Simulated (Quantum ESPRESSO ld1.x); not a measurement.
Input file for ld1.x (Quantum ESPRESSO 7.5):

```
 &input
    zed=84.0,
    iswitch=1,
    rel=1,
    dft='OLYP',
    config='[Xe] 4f14 5d9 6s2 6p3 6d1 7s0 5f0 7p0 7d0',
    verbosity='high',
    prefix='ld1',
    max_out_wfc=37,
    file_charge='ld1.rho',
 /
```

Command: `OMP_NUM_THREADS=1 ld1.x < ld1.in > ld1.out`

Standard output:

```
     Program LD1 v.7.5 starts

     Message from routine set_dft_from_name:
     OPTX untested! please test
     Message from routine set_dft_from_name:
     OPTX untested! please test
     --------------------------- All-electron run ----------------------------

     scalar relativistic calculation

     atomic number is 84.00
     dft =OLYP   lsd =0 sic =0 latt =0  beta=0.20 tr2=1.0E-14
     Exchange-correlation= OLYP
                           (   0   3   6   3   0   0   0)
     mesh =2131 r(mesh) = 100.40211 a.u. xmin = -8.00 dx = 0.00800
     1 Ry =  13.60569312 eV, c = 137.03599908

     n l     nl                  e(Ry)          e(Ha)          e(eV)
     1 0     1S 1( 2.00)   -6857.476807493   -3428.738403746 -93300.7250408
     2 0     2S 1( 2.00)   -1239.411808089    -619.705904045 -16863.0567139
     2 1     2P 1( 6.00)   -1057.232653019    -528.616326509 -14384.3830366
     3 0     3S 1( 2.00)    -301.980853507    -150.990426754  -4108.6588218
     3 1     3P 1( 6.00)    -250.131643183    -125.065821591  -3403.2143775
     4 0     4S 1( 2.00)     -71.320620889     -35.660310445   -970.3664812
     4 1     4P 1( 6.00)     -54.333937937     -27.166968969   -739.2508857
     3 2     3D 1(10.00)    -199.008416229     -99.504208114  -2707.6474401
     5 0     5S 1( 2.00)     -14.005137330      -7.002568665   -190.5496007
     5 1     5P 1( 6.00)      -9.136932546      -4.568466273   -124.3143003
     4 2     4D 1(10.00)     -35.212969901     -17.606484950   -479.0968624
     4 3     4F 1(14.00)     -14.200621159      -7.100310580   -193.2092936
     5 2     5D 1( 9.00)      -3.687697636      -1.843848818    -50.1736824
     6 0     6S 1( 2.00)      -2.192987000      -1.096493500    -29.8371081
     6 1     6P 1( 3.00)      -1.202771078      -0.601385539    -16.3645342
     6 2     6D 1( 1.00)      -0.346247239      -0.173123620     -4.7109337
     7 0     7S 1( 0.00)      -0.456874653      -0.228437326     -6.2160963
     5 3     5F 1( 0.00)      -0.122938983      -0.061469492     -1.6726701
     7 1     7P 1( 0.00)      -0.293363015      -0.146681508     -3.9914072
     7 2     7D 1( 0.00)      -0.145525854      -0.072762927     -1.9799801

     final scf error:  3.7E-15 reached in  41 iterations

     Etot =  -44396.842278 Ry,  -22198.421139 Ha, -604049.811668 eV

     Ekin =   50564.365908 Ry,   25282.182954 Ha,  687963.245499 eV
     Encl = -111024.694683 Ry,  -55512.347341 Ha,-1510567.924930 eV
     Eh   =   16883.164254 Ry,    8441.582127 Ha,  229707.151787 eV
     Exc  =    -819.677757 Ry,    -409.838879 Ha,  -11152.284023 eV

     normalization and overlap integrals

     s(1S/1S) =  1.000000  <r> =   0.0155  <r2> =    0.0003  r(max) =   0.0094
     s(1S/2S) = -0.043305
     s(1S/3S) = -0.018994
     s(1S/4S) = -0.009495
     s(1S/5S) = -0.004474
     s(1S/6S) = -0.001801
     s(1S/7S) = -0.000663
     s(2S/2S) =  1.000000  <r> =   0.0654  <r2> =    0.0051  r(max) =   0.0553
     s(2S/3S) = -0.012326
     s(2S/4S) = -0.005866
     s(2S/5S) = -0.002734
     s(2S/6S) = -0.001098
     s(2S/7S) = -0.000404
     s(2P/2P) =  1.000000  <r> =   0.0597  <r2> =    0.0044  r(max) =   0.0464
     s(2P/3P) = -0.009511
     s(2P/4P) = -0.004299
     s(2P/5P) = -0.001882
     s(2P/6P) = -0.000660
     s(2P/7P) = -0.000221
     s(3S/3S) =  1.000000  <r> =   0.1687  <r2> =    0.0326  r(max) =   0.1552
     s(3S/4S) = -0.004312
     s(3S/5S) = -0.001937
     s(3S/6S) = -0.000773
     s(3S/7S) = -0.000284
     s(3P/3P) =  1.000000  <r> =   0.1711  <r2> =    0.0339  r(max) =   0.1565
     s(3P/4P) = -0.003592
     s(3P/5P) = -0.001516
     s(3P/6P) = -0.000529
     s(3P/7P) = -0.000177
     s(4S/4S) =  1.000000  <r> =   0.3699  <r2> =    0.1543  r(max) =   0.3483
     s(4S/5S) = -0.001384
     s(4S/6S) = -0.000540
     s(4S/7S) = -0.000198
     s(4P/4P) =  1.000000  <r> =   0.3952  <r2> =    0.1774  r(max) =   0.3683
     s(4P/5P) = -0.001104
     s(4P/6P) = -0.000378
     s(4P/7P) = -0.000126
     s(3D/3D) =  1.000000  <r> =   0.1551  <r2> =    0.0281  r(max) =   0.1271
     s(3D/4D) = -0.002635
     s(3D/5D) = -0.000926
     s(3D/6D) = -0.000208
     s(3D/7D) = -0.000104
     s(5S/5S) =  1.000000  <r> =   0.8063  <r2> =    0.7272  r(max) =   0.7506
     s(5S/6S) = -0.000333
     s(5S/7S) = -0.000121
     s(5P/5P) =  1.000000  <r> =   0.9144  <r2> =    0.9403  r(max) =   0.8396
     s(5P/6P) = -0.000224
     s(5P/7P) = -0.000074
     s(4D/4D) =  1.000000  <r> =   0.4139  <r2> =    0.1975  r(max) =   0.3743
     s(4D/5D) = -0.000744
     s(4D/6D) = -0.000165
     s(4D/7D) = -0.000083
     s(4F/4F) =  1.000000  <r> =   0.4279  <r2> =    0.2178  r(max) =   0.3346
     s(4F/5F) = -0.000031
     s(5D/5D) =  1.000000  <r> =   1.1442  <r2> =    1.5001  r(max) =   0.9853
     s(5D/6D) = -0.000089
     s(5D/7D) = -0.000045
     s(6S/6S) =  1.000000  <r> =   1.9280  <r2> =    4.1641  r(max) =   1.7249
     s(6S/7S) = -0.000060
     s(6P/6P) =  1.000000  <r> =   2.4296  <r2> =    6.6614  r(max) =   2.1237
     s(6P/7P) = -0.000033
     s(6D/6D) =  1.000000  <r> =   4.4228  <r2> =   22.8985  r(max) =   3.4597
     s(6D/7D) = -0.000014
     s(7S/7S) =  1.000000  <r> =   5.0154  <r2> =   28.2612  r(max) =   4.4335
     s(5F/5F) =  1.000000  <r> =   9.3343  <r2> =   99.8034  r(max) =   8.8923
     s(7P/7P) =  1.000000  <r> =   6.8090  <r2> =   51.8160  r(max) =   6.0568
     s(7D/7D) =  1.000000  <r> =  10.4184  <r2> =  122.2719  r(max) =  10.1877

     ------------------------ End of All-electron run ------------------------
```

Run on one thread of a shared host, so times are rough (Intel(R) Xeon(R) Processor @ 2.60GHz): 0.61 s of CPU time, 2 s wall, 41 iterations on 2131 mesh points.
